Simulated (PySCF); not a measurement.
One of the candidates below gave these computed data.

All candidates are C7H12O.

- 1H NMR: chemical shifts (computed TMS as zero) by class: 3.86 (2 H), 3.50 (2 H), 2.55 (2 H), 1.93 (3 H), 1.21 (3 H) ppm [GIAO PBE0/pcSseg-1]
- Dipole: 1.33 D [PBE0/def2-SVPD]
- Triplet: lowest triplet excitation (Tamm–Dancoff): 5.49 eV [TDA PBE0/def2-SVPD]
- 13C NMR: chemical shifts (computed TMS as zero) by class: 83.3 (1 C), 82.1 (1 C), 72.9 (1 C), 70.2 (1 C), 23.3 (1 C), 16.0 (1 C), 4.7 (1 C) ppm [GIAO PBE0/pcSseg-1]
- UV, strongest line: among the 6 lowest singlet transitions: S6 at 7.05 eV (176 nm, f = 0.017) [TDDFT PBE0/def2-SVPD]
- Rotational structure: rotational constants A, B, C: 6.304, 0.641, 0.601 GHz [GFN2-xTB]
- NMR, other nuclei: isotropic shieldings of nuclei other than C and H, by class: 281 (1 O) ppm [GIAO PBE0/pcSseg-1]

The electronic properties come from PySCF, for the isolated species, density fitting. Levels stand in brackets. One conformer (not necessarily the lowest) at the GFN2-xTB geometry, without solvent, vibrations or thermal averaging. NMR values are class means; diastereotopic atoms form classes of their own.

**Question.** Which candidate is it?
A. `CC#CC[C@@H](O)CC`
B. `C[C@@H](C=O)C1CCC1`
C. `C=C(C)[C@@H]1C[C@@H]1OC`
D. `CC#CCCOCC`

**Answer.** D. It is `CC#CCCOCC`. Numbering: `[CH3:1][C:2]#[C:3][CH2:4][CH2:5][O:6][CH2:7][CH3:8]`. Its formula, C7H12O, gives 2 degrees of unsaturation: 0 rings and 2 π bonds in the structure found. 7 carbons fall into 7 classes; from least to most shielded: alkyne carbon [C2] (83.3 ppm), alkyne carbon [C3] (82.1 ppm), sp3 carbon bound to oxygen [C5] (72.9 ppm), sp3 carbon bound to oxygen [C7] (70.2 ppm), propargylic carbon [C4] (23.3 ppm), methyl carbon [C8] (16.0 ppm), propargylic carbon [C1] (4.7 ppm). Hydrogen classes from least to most shielded: 2 H on an sp3 carbon bound to oxygen, C7 (3.86 ppm, a mean of values up to 0.5 ppm apart in this geometry), 2 H on an sp3 carbon bound to oxygen, C5 (3.50 ppm, a mean of values up to 0.8 ppm apart in this geometry), 2 H on a propargylic carbon, C4 (2.55 ppm), 3 H on a propargylic carbon, C1 (1.93 ppm), 3 H on a methyl carbon, C8 (1.21 ppm, a mean of values up to 0.8 ppm apart in this geometry). The other shieldings belong to: 281 ppm, ether oxygen [O6]. The optimised geometry has point group C1 and is an asymmetric top.

The others, at the same levels:
- `C=C(C)[C@@H]1C[C@@H]1OC` fails: its computed 13C shifts are 154.3 (1 C), 119.6 (1 C), 60.9 (1 C), 60.3 (1 C), 27.8 (1 C), 26.4 (1 C), 11.6 (1 C) ppm, 1H shifts are 5.30 (1 H), 5.21 (1 H), 3.44 (3 H), 3.08 (1 H), 1.97 (3 H), 1.48 (1 H), 0.63 (1 H), 0.54 (1 H) ppm and rotational constant A is 3.215 GHz (against 6.304 GHz).
- `C[C@@H](C=O)C1CCC1` fails: its computed 13C shifts are 209.2 (1 C), 60.1 (1 C), 35.1 (1 C), 27.1 (1 C), 25.6 (1 C), 16.7 (1 C), 13.1 (1 C) ppm, 1H shifts are 9.54 (1 H), 2.27 (1 H), 2.22 (1 H), 2.04 (1 H), 1.92 (1 H), 1.90 (1 H), 1.89 (1 H), 1.86 (1 H), 1.81 (1 H), 1.01 (3 H) ppm and rotational constant A is 3.229 GHz (against 6.304 GHz).
- `CC#CC[C@@H](O)CC` fails: its computed 13C shifts are 86.9 (1 C), 82.8 (1 C), 74.3 (1 C), 34.1 (1 C), 31.2 (1 C), 13.0 (1 C), 4.6 (1 C) ppm, 1H shifts are 3.35 (1 H), 2.78 (1 H), 2.20 (1 H), 2.01 (3 H), 1.73 (1 H), 1.21 (1 H), 1.17 (3 H), 0.85 (1 H) ppm and rotational constant A is 3.293 GHz (against 6.304 GHz).

Each candidate is one conformer, not necessarily the lowest. Dipoles, sizes and rotational constants follow the conformer. The torsions of the flexible species, by atom-mapped SMILES:
- `[CH3:1][C:2]#[C:3][CH2:4][CH2:5][O:6][CH2:7][CH3:8]`: C3–C4–C5–O6 177°, C4–C5–O6–C7 169°, C5–O6–C7–C8 70°
- `[CH2:1]=[C:2]([CH3:3])[C@@H:4]1[CH2:5][C@@H:6]1[O:7][CH3:8]`: C1–C2–C4–C5 -38°, C5–C6–O7–C8 80°
- `[CH3:1][C@@H:2]([CH:3]=[O:4])[CH:5]1[CH2:6][CH2:7][CH2:8]1`: C1–C2–C3–O4 -130°, C1–C2–C5–C6 70°
- `[CH3:1][C:2]#[C:3][CH2:4][C@@H:5]([OH:6])[CH2:7][CH3:8]`: C3–C4–C5–O6 -63°, C4–C5–C7–C8 175°, H–O6–C5–C4 58°

Wall time of the runs with 20 atoms in the input: PBE0/pcSseg-1 NMR shielding (4 runs), 23 to 90 s each; TDDFT PBE0/def2-SVPD, 42 s. They ran on one thread of various Arm Neoverse and Intel Xeon processors (where recorded). This isn't a like-for-like benchmark. Some hosts were shared with other jobs.
